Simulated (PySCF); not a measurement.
A GIAO shielding run with PySCF 2.14 (density fitting, non-relativistic, gas phase) on SMILES [SiH2](F)SC[SiH3], CH$_{7}$FSSi$_{2}$:

```
$ OMP_NUM_THREADS=1 python probes_run.py task.json out

{"job": {"kind": "nmr", "xc": "BLYP", "basis": "pcSseg-2", "pop": false}, "charge": 0, "multiplicity": 1}
F      2.609136    -1.396928     1.088837
Si     2.314438    -0.290387    -0.066742
S      1.029144     1.223559     0.671044
C     -0.485193     0.234243     1.006085
Si    -1.614679     0.150180    -0.509911
H      3.578833     0.397090    -0.432756
H      1.711383    -1.048299    -1.194330
H     -0.999903     0.750401     1.831175
H     -0.212148    -0.761534     1.388394
H     -1.990410     1.535911    -0.914675
H     -0.901812    -0.520071    -1.636763
H     -2.851153    -0.625769    -0.181430
```

Hardware: 1 thread of an Arm Neoverse V1, shared host.

Task: How large is the calculation?

Result: 66 electrons, 299 basis functions and 899 auxiliary functions.

Task: How long does it take, and how much memory does it need?

Result: 50 s of wall time, with 15 SCF cycles; peak memory 0.98 GiB. Times on a shared host scatter by some tens of per cent.

Task: And these other runs on the same molecule and hardware: GIAO shielding at B3LYP/pcSseg-2; GIAO shielding at B97-D/pcSseg-2; GIAO shielding at BP86/pcSseg-2; GIAO shielding at HF/pcSseg-2; GIAO shielding at KT2/pcSseg-2; GIAO shielding at KT3/pcSseg-2?

Result: B3LYP/pcSseg-2: 299 functions, 37 s; B97-D/pcSseg-2: 299 functions, 52 s; BP86/pcSseg-2: 299 functions, 50 s; HF/pcSseg-2: 299 functions, 25 s; KT2/pcSseg-2: 299 functions, 52 s; KT3/pcSseg-2: 299 functions, 53 s.
